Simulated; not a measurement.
Valence configurations of Cm II (all share [Rn]). All-electron calculation, scalar-relativistic Kohn-Sham, PBE, spin-polarised, spherical densities, finite nucleus; open shells are filled with parallel spins first (spin-orbit coupling, left out, can overturn this in heavy ions); Fermi nuclear charge, rms radius 5.8153 fm. Program: a radial shooting solver on a logarithmic mesh with Libxc functionals. Energies are relative to 5f7 7s2; eigenvalues in eV for spin up.

valence              E (eV)  moment (Bohr magnetons)    e(5f)    e(6d)   e(7p)    e(7s)
5f7 7s2               0.000                        7  -16.111        -       -  -10.706
5f7 7p2               8.649                        9  -18.964        -  -7.745        -
5f7 6d1 7s1           0.641                        9  -14.618   -8.522       -  -10.431
5f5 6d3 7s1          18.250                        9  -22.428  -10.948       -  -11.736
5f8 7s1              -0.387                        7  -10.668        -       -   -9.559
5f6.5 7s0.5 7p2      12.317                        9  -21.693        -  -8.115  -13.420
5f6.5 6d1 7s1 7p0.5   5.723                        9  -18.026  -10.164  -6.596  -11.594
5f6 6d1 7s2           8.360                        7  -20.143  -10.500       -  -11.492
5f7 7s1.5 7p0.5       1.977                        8  -16.851        -  -6.569  -11.387
5f6 7s2 7p1          12.910                        7  -23.255        -  -7.616  -13.076

NIST lists [Rn] 5f7 7s2 as the ground configuration; this level of theory puts 5f8 7s1 lower, by 0.387 eV. The energies are those of spherical high-spin densities, not of single terms.

Timing: 10 timed runs behind this took 0.36 to 0.41 s of wall time each (median 0.38 s), on one thread (processor not recorded).
